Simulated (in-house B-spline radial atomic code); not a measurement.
# PBE hybrid excitations of Ra

Method: PBE hybrid with 0.1 exact exchange. Computed with an all-electron radial atomic-structure program (B-spline basis): linear response of the closed shell [Rn] 7s2 with the functional's adiabatic kernel; scalar-relativistic (spin-free one-electron X2C), finite nucleus, no spin-orbit coupling, no double excitations, S, P, D and F terms only; shells from n = 5 respond.

Spin-orbit coupling is strong here, so these LS terms don't match observed levels.

Command:
```bash
python run_td.py task.json out
```
Settings (radii: box in bohr, nucleus in fm):
```
Z                        88
electrons                88
configuration            [Rn] 7s2
hamiltonian              x2c
method                   pbeh
box_radius               75
exact_exchange_fraction  0.1
rms_radius               5.7211
intervals                76
```

Time taken, with all properties: 1.6 s on 1 thread of Intel(R) Xeon(R) 6975P-C (Granite Rapids), on a shared host.

The lowest states, in the order of their Tamm-Dancoff energies; the method's threshold (minus the highest occupied level) is 3.462 eV. Labels give the largest channel, * marks a mixed state, and oscillator strengths are full-response dipole values. Measured ¹D terms are left out, since they can mix with doubly excited terms. Semilocal kernels can invert the small singlet-triplet splittings of Rydberg terms. Energies in eV:

| state | full response | Tamm-Dancoff | oscillator strength | measured (J-weighted term) |
| --- | --- | --- | --- | --- |
| 7s → 6d 3D | 1.314 | 1.433 | - | 1.769 |
| 7s → 7p 3P | ? | ? | - | ? |
| 7s → 6d 1D | 2.045 | 2.066 | - | - |
| 7s → 7p 1P | 2.568 | 2.657 | 1.99 | 2.568 |
| 7s → 8s 3S | ? | ? | - | ? |
| 7s → 8s 1S | 3.212 | 3.218 | - | - |

Where does 7s → 8s 3S lie?

At 3.081 eV in full response, 3.084 eV in Tamm-Dancoff; measured 3.317 eV.

Where does 7s → 7p 3P lie?

At 1.690 eV in full response, 1.769 eV in Tamm-Dancoff; measured 1.908 eV.

How large is the singlet-triplet splitting of 7s → 6d (D terms) in Tamm-Dancoff?

0.634 eV, from the unrounded values.

What polarisabilities and dispersion coefficient does the method give?

Dipole 250.5 bohr³, quadrupole 8237 bohr⁵, C6 5023 hartree·bohr⁶ for two such species. Recommended dipole value: 246 ± 4 bohr³ (Schwerdtfeger and Nagle, table of static dipole polarizabilities (2023 update)), which includes relativity and correlation.
